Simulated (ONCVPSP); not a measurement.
**Building the ONCV potential for Fr (PBEsol, scalar-relativistic).**

ONCVPSP 4.0.1 input, shortened (lines: element, Z, core and valence counts, functional; n l f; lmax; l rc ep ncon nbas qcut; lloc lpopt rc5 dvloc0; l nproj debl; icmod fcfact rcfact), PBEsol, scalar-relativistic:

```
  Fr 87.00   13    3  -116133      upf
    1    0    2.00
    2    0    2.00
    2    1    6.00
    3    0    2.00
    3    1    6.00
    3    2   10.00
    4    0    2.00
    4    1    6.00
    4    2   10.00
    4    3   14.00
    5    0    2.00
    5    1    6.00
    5    2   10.00
    6    0    2.00
    6    1    6.00
    7    0    1.00
    2
    0    3.20    0.00    4    7    5.00
    1    3.00    0.00    4    8    4.00
    2    2.60    0.34    4    9    3.30
    4    5    2.15    0.00
    0    2    0.50
    1    2    1.00
    2    2    1.50
    1    0.65    0.00
```

All-electron outer shells of the reference configuration (PBEsol, scalar-relativistic, ld1.x):

```
shell  level (eV)  outermost node (bohr)  outermost maximum (bohr)
   6s      -28.53                   0.88                      1.58
   6p      -12.24                   1.01                      1.93
   7s       -2.17                   2.12                      4.58
```

Question: Does the generator finish with these settings?

Answer: Yes, a potential is produced and its reference levels are reproduced.

Question: Estimate the cutoffs (Ha) at which the residual kinetic energy of the hardest occupied pseudo-wave falls to 1 and 0.1 mHa per electron.

Answer: 6.4 Ha and 8.1 Ha.

Question: Does the potential have ghost states?

Answer: No bound ghost flagged; GHOST(+) flagged for s at 61.2 eV.

Question: Which valence shell sets the plane-wave cutoff?

Answer: 6s: 6 Ha for 1 mHa per electron, against 5 Ha for 7s.

Question: Tests: 6s2 6p6 7s0; 6s2 6p6 7s0.5; 6s2 6p6 7s0 7p1; 6s1 6p6 7s1. Which has the largest error in its energy relative to the reference configuration, and how large is it?

Answer: 6s1 6p6 7s1, with -160 meV (all-electron minus pseudo) on +33.39 eV.

Time and hardware: the ONCVPSP run behind this took 8.2 s on one thread (processor not recorded).
